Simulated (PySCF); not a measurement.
GaSiH2Cl3O3

The system: GaSiH2Cl3O3, a molecule; neutral, singlet. The structure, one conformer, was relaxed in the gas phase by PBE0-D3(BJ)/def2-SVP. No frequency run checks that it is a minimum.

SMILES: [OH][Ga]([OH])[O][Si](Cl)(Cl)Cl

Coordinates in Å:
```
O1     -1.239   -0.530   -2.082
Ga2    -0.227   -0.941   -0.700
O3      1.028   -2.184   -0.755
O4     -0.630   -0.162    0.883
Si5    -0.067    1.300    1.278
Cl6    -1.537    2.691    1.476
Cl7     1.034    1.250    2.991
Cl8     1.182    1.855   -0.284
H9     -0.977   -0.980   -2.892
H10     1.475   -2.324    0.087
```

Shieldings: GIAO PBE0/pcSseg-1. Shifts are against computed references at the same level: H TMS (σ 31.27 ppm), Si TMS (σ 352.0 ppm). Core levels by delta-SCF with SCAN, pcX-2 on the ionised atom and pcseg-1 elsewhere, spin-free X2C (2p3/2 is the spin-free 2p value less a third of a first-order spin-orbit splitting); from the vacuum level, for chosen atoms.

**Question.** Give the NMR and core-level values of the distinct atoms.

**Answer.** 
```csv
atoms,bonded to,σ (ppm),δ (ppm),core level (eV)
O1,1 Ga + 1 H,299.9,-,1s 538.70
Ga2,3 O,1526.9,-,-
O3,1 Ga + 1 H,290.4,-,1s 538.63
O4,1 Ga + 1 Si,187.2,-,1s 538.38
Si5,3 Cl + 1 O,365.3,-13.3,2p3/2 109.85
Cl6,1 Si,790.7,-,2p3/2 206.65
Cl7,1 Si,790.8,-,-
Cl8,1 Si,754.5,-,-
H9,1 O,29.39,1.88,-
H10,1 O,29.35,1.92,-
```

Values are those of this one static structure; atoms that internal rotation interchanges would show their mean in an NMR spectrum.

**Question.** Which of O1, O3, O4 holds its core electrons tightest, and by how much against the loosest?

**Answer.** O1 (bonded to 1 Ga + 1 H), by 0.33 eV over O4 (bonded to 1 Ga + 1 Si).

**Question.** By CAM-B3LYP/def2-SVPD (TDDFT singlets, Tamm-Dancoff triplets, ionisation by delta-SCF), where does absorption start, and what does vertical ionisation take?

**Answer.** The first singlet with intensity lies at 7.18 eV (f 0.079); what lies below it is dark. The lowest singlet lies at 6.60 eV (f 0.000), the strongest of the first 6 at 7.18 eV (f 0.079), the lowest triplet at 6.18 eV; vertical ionisation takes 11.67 eV.

Shieldings and excitations lack spin-orbit coupling, which matters at and next to atoms heavier than Zn.

Cost: 3 timed runs behind this (inputs of 10 atoms) took 26 s to 5.4 min of wall time each, on one thread of AMD EPYC 9R45. Of these: PBE0/pcSseg-1 NMR shielding, 26 s; TDDFT CAM-B3LYP/def2-SVPD, 5.4 min. This isn't a like-for-like benchmark. The hosts were shared with other jobs.
